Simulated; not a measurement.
One change: `C=[C](F)[GaH][AlH2]` becomes `C=C(F)BCl`.

PBE0-D4/def2-TZVP geometries, multiplicity 1. Each molecule was computed in one conformer, which needn't be the lowest.

Scalar relativity is left out up to krypton.

```
                                          property  `C=[C](F)[GaH][AlH2]`
    zero-point energy (PBE0-D4/def2-TZVP) / kJ/mol                  141.6
size of the dipole moment (ωB97M-V/def2-TZVPP) / D                   1.17
           HOMO–LUMO gap (ωB97M-V/def2-TZVPP) / eV                   8.67
             HOMO–LUMO gap (B3LYP/def2-TZVPP) / eV                   4.53
               LUMO energy (B3LYP/def2-TZVPP) / eV                  -2.42
             LUMO energy (ωB97M-V/def2-TZVPP) / eV                  -0.46
```

Problem. Give the same properties after the change, and the shifts. (Best estimate.)

Solution. The program gave:
| property | `C=C(F)BCl` | shift |
| --- | --- | --- |
| zero-point energy (PBE0-D4/def2-TZVP) / kJ/mol | 128.4 | -13.2 |
| size of the dipole moment (ωB97M-V/def2-TZVPP) / D | 2.03 | 0.86 |
| HOMO–LUMO gap (ωB97M-V/def2-TZVPP) / eV | 10.19 | 1.52 |
| HOMO–LUMO gap (B3LYP/def2-TZVPP) / eV | 5.51 | 0.98 |
| LUMO energy (B3LYP/def2-TZVPP) / eV | -2.50 | -0.08 |
| LUMO energy (ωB97M-V/def2-TZVPP) / eV | -0.25 | 0.21 |

With PBE0 the HOMO falls by 1.11 eV and the LUMO falls by 0.12 eV, so the gap widens by about 0.99 eV. PBE moves the HOMO by -0.97 eV and ωB97M-V by -1.31 eV. The zero-point energy changes by -13.2 kJ/mol with -6 modes. Dipoles are sizes alone; their direction can turn.

B3LYP here is the variant with VWN-RPA as its local correlation; programs differ in this.

Wall times of runs on species here (8 to 10 atoms): PBE0-D4/def2-TZVPP single point (2 runs), 1.4 to 5.5 s each; B97M-V/def2-TZVPP single point (2 runs), 3.3 to 13 s each; wB97M-V/def2-TZVPP single point (2 runs), 4.2 to 18 s each; PBE0-D4/def2-TZVP relaxation (2 runs), 10 s to 2.4 min each; PBE0-D4/def2-TZVP vibrational analysis (2 runs), 55 s to 4.3 min each. They ran on 2 to 4 threads of AMD EPYC 9R45 or Arm Neoverse V1. The hosts were shared, and the program was a development build.
